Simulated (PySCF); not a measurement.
## Telling isomers of C6H8NP apart by NMR

- coordinates at the GFN2-xTB level
- shieldings: GIAO PBE0/pcSseg-1
- run in PySCF
- equivalent nuclei averaged, no solvent, one conformer, non-relativistic

δ = σ(ref) − σ, references computed at the same level: 1H, 13C vs TMS. Splittings of carbon signals by F and P are missing where no couplings were computed. Where no couplings were computed, multiplicities follow the n + 1 count of equivalent neighbours, and m marks all less simple cases (inequivalent or close neighbours, rings, F or P nearby). Shifts are as computed. Against solution values, carbons near 30 ppm lie about +3 ppm off and those near 130 ppm about +5 ppm. Of 1211 compounds with measured shifts, 218 miss one by over three times the rms of a fit or turn the order of signals round; such compounds aren't used in these exercises.

(1) Tabulate the signals of `CCc1cnccp1`, `CCc1cpccn1`, `Cc1cnpc(C)c1` and their relative energies.

(2) What is the quickest way to tell CCc1cpccn1 from Cc1cnpc(C)c1?

(3) What is the quickest way to tell CCc1cnccp1 from CCc1cpccn1?

(4) What is the quickest way to tell CCc1cnccp1 from Cc1cnpc(C)c1?

Answers

(1) 
```json
{"SMILES": "CCc1cnccp1", "carbon types": "1×C 3×CH 1×CH2 1×CH3", "δC": "180.5, 157.0, 156.7, 154.5, 36.2, 26.4", "δH": "9.30 (m, 1H), 9.29 (m, 1H), 8.86 (m, 1H), 3.04 (m, 2H), 1.32 (t, 3H)", "E rel. (kcal/mol)": "5.3"}
{"SMILES": "CCc1cpccn1", "carbon types": "1×C 3×CH 1×CH2 1×CH3", "δC": "172.2, 157.3, 154.9, 152.6, 41.6, 20.5", "δH": "9.34 (m, 1H), 8.92 (m, 1H), 8.67 (m, 1H), 2.98 (q, 2H), 1.35 (t, 3H)", "E rel. (kcal/mol)": "3.1"}
{"SMILES": "Cc1cnpc(C)c1", "carbon types": "2×C 2×CH 2×CH3", "δC": "187.0, 159.3, 146.1, 133.6, 23.3, 22.4", "δH": "9.54 (m, 1H), 8.00 (m, 1H), 2.71 (m, 3H), 2.58 (s, 3H)", "E rel. (kcal/mol)": "0.0"}
```

Energies are electronic energies at PBE0/pcSseg-1 on these geometries, without zero-point or thermal terms, each for the one conformer computed, which needn't be the lowest.

(2) Both give the same number of carbon signals, but DEPT or the intensities differ. The first has an sp3 CH2 on an aromatic ring at 41.6 ppm, the second a substituted aromatic carbon (C) at 133.6 ppm. Their most deshielded carbons lie at 172.2 and 187.0 ppm.

(3) Both give the same number of carbon signals, with the same numbers of each carbon type, so the positions decide. The first has a substituted aromatic carbon (C) at 180.5 ppm, the second a substituted aromatic carbon next to a ring nitrogen (C) at 172.2 ppm.

(4) Both give the same number of carbon signals, but DEPT or the intensities differ. The first has an sp3 CH2 on an aromatic ring at 36.2 ppm, the second a substituted aromatic carbon (C) at 133.6 ppm. Their most deshielded carbons lie at 180.5 and 187.0 ppm.

Time and hardware: 3 timed runs behind this (PBE0/pcSseg-1 NMR shielding; inputs of 16 atoms) needed 29 to 96 s of wall time each, on one thread (processor not recorded).
